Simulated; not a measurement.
Ionisation ladder of praseodymium, from Pr I to Pr XII. Each ion is in the ground configuration listed by NIST, and IE = E(next ion) - E(this ion). Method: scalar-relativistic Kohn-Sham, PBE, spin-polarised, spherical densities, finite nucleus; open shells are filled with parallel spins first (spin-orbit coupling, left out, can overturn this in heavy ions); Fermi nuclear charge, rms radius 4.8919 fm; computed with a radial shooting solver on a logarithmic mesh with Libxc functionals.

Pr I: configuration [Xe] 4f3 6s2; E (hartree) -9236.9123; IE, Delta-SCF (eV) 5.420; <r> HOMO (bohr) 1.18; IE, NIST (eV) 5.470; kind semi-emp.; error (eV) -0.051
Pr II: configuration [Xe] 4f3 6s1; E (hartree) -9236.7131; IE, Delta-SCF (eV) 10.873; <r> HOMO (bohr) 1.16; IE, NIST (eV) 10.63; kind semi-emp.; error (eV) +0.242
Pr III: configuration [Xe] 4f3; E (hartree) -9236.3135; IE, Delta-SCF (eV) 22.261; <r> HOMO (bohr) 1.13; IE, NIST (eV) 21.624; kind exp.; error (eV) +0.637
Pr IV: configuration [Xe] 4f2; E (hartree) -9235.4954; IE, Delta-SCF (eV) 39.528; <r> HOMO (bohr) 1.01; IE, NIST (eV) 38.98; kind semi-emp.; error (eV) +0.547
Pr V: configuration [Xe] 4f1; E (hartree) -9234.0428; IE, Delta-SCF (eV) 59.121; <r> HOMO (bohr) 0.929; IE, NIST (eV) 57.53; kind semi-emp.; error (eV) +1.591
Pr VI: configuration [Xe]; E (hartree) -9231.8701; IE, Delta-SCF (eV) 89.045; <r> HOMO (bohr) 1.55; IE, NIST (eV) 82; kind theory; error (eV) +7.045
Pr VII: configuration [Kr] 4d10 4f1 5s2 5p4; E (hartree) -9228.5978; IE, Delta-SCF (eV) 93.877; <r> HOMO (bohr) 0.894; IE, NIST (eV) 97; kind theory; error (eV) -3.123
Pr VIII: configuration [Kr] 4d10 4f1 5s2 5p3; E (hartree) -9225.1479; IE, Delta-SCF (eV) 112.01; <r> HOMO (bohr) 0.878; IE, NIST (eV) 112; kind theory; error (eV) 0.0
Pr IX: configuration [Kr] 4d10 4f1 5s2 5p2; E (hartree) -9221.0315; IE, Delta-SCF (eV) 129.64; <r> HOMO (bohr) 0.860; IE, NIST (eV) 131; kind theory; error (eV) -1.4
Pr X: configuration [Kr] 4d10 4f2 5s2; E (hartree) -9216.2672; IE, Delta-SCF (eV) 141.64; <r> HOMO (bohr) 0.864; IE, NIST (eV) 148; kind theory; error (eV) -6.4
Pr XI: configuration [Kr] 4d10 5s2 5p1; E (hartree) -9211.0620; IE, Delta-SCF (eV) 159.75; <r> HOMO (bohr) 1.40; IE, NIST (eV) 162; kind theory; error (eV) -2.3
Pr XII: configuration [Kr] 4d10 5s2; E (hartree) -9205.1914; IE, Delta-SCF (eV) 200.15; <r> HOMO (bohr) 1.27; IE, NIST (eV) 196; kind theory; error (eV) +4.2

Reference values: NIST Atomic Spectra Database (exp. = measured, semi-emp. = semi-empirical, theory = theoretical value adopted there). The ionisation energy per charge of the ion left behind rises most, in proportion, at Pr III ([Xe] 4f3), from 5.437 to 7.420 eV. Against the entries that are not theoretical the mean signed error is +1.7 % and the largest +2.9 %. Open shells are spherical and high-spin; term and fine-structure splittings are not resolved. Spin-orbit splitting is averaged out at the scalar-relativistic level.

Timing: 13 timed runs behind this needed 0.19 to 3.8 s of wall time each (median 0.24 s), on one thread (processor not recorded).
